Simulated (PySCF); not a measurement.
## How methods differ on the ionisation energy of Rn⁶⁸⁺

Rn⁶⁸⁺ [Ar] (1S) → Rn⁶⁹⁺ [Ne] 3s2 3p5 (2P), as a difference of total energies. Calculation: PySCF 2.14, in an even-tempered Gaussian basis (17 s from 21 bohr⁻², ratio 2.5; 13 p from 28 bohr⁻², ratio 2.5; 4 d from 110 bohr⁻², ratio 2.7; 4 f from 170 bohr⁻², ratio 2.7); scalar relativity by spin-free X2C-1e. Correlated levels: outer shells: 1s2 frozen; virtual orbitals above 40 to 60 times the deepest correlated orbital energy dropped. The calculations carry no spin-orbit coupling.

```json
{"method": "UHF", "ionisation energy (eV)": "8485.5"}
{"method": "LDA", "ionisation energy (eV)": "8485.2"}
{"method": "PBE", "ionisation energy (eV)": "8486.5"}
{"method": "PBE0", "ionisation energy (eV)": "8486.8"}
{"method": "r2SCAN", "ionisation energy (eV)": "8488.4"}
{"method": "PW91", "ionisation energy (eV)": "8487.4"}
{"method": "M06-2X", "ionisation energy (eV)": "8487.9"}
{"method": "MP2 (outer shells)", "ionisation energy (eV)": "8486.8"}
{"method": "SCS-MP2 (outer shells)", "ionisation energy (eV)": "8486.6"}
```

A first-order spin-orbit estimate (lowest level to lowest level, LS coupling) adds -217.7 eV.

Breit and QED terms and the two-electron picture change are absent.

For comparison: 8260 ± 50 eV (theoretical estimate listed by NIST; NIST Atomic Spectra Database, ionization energies).
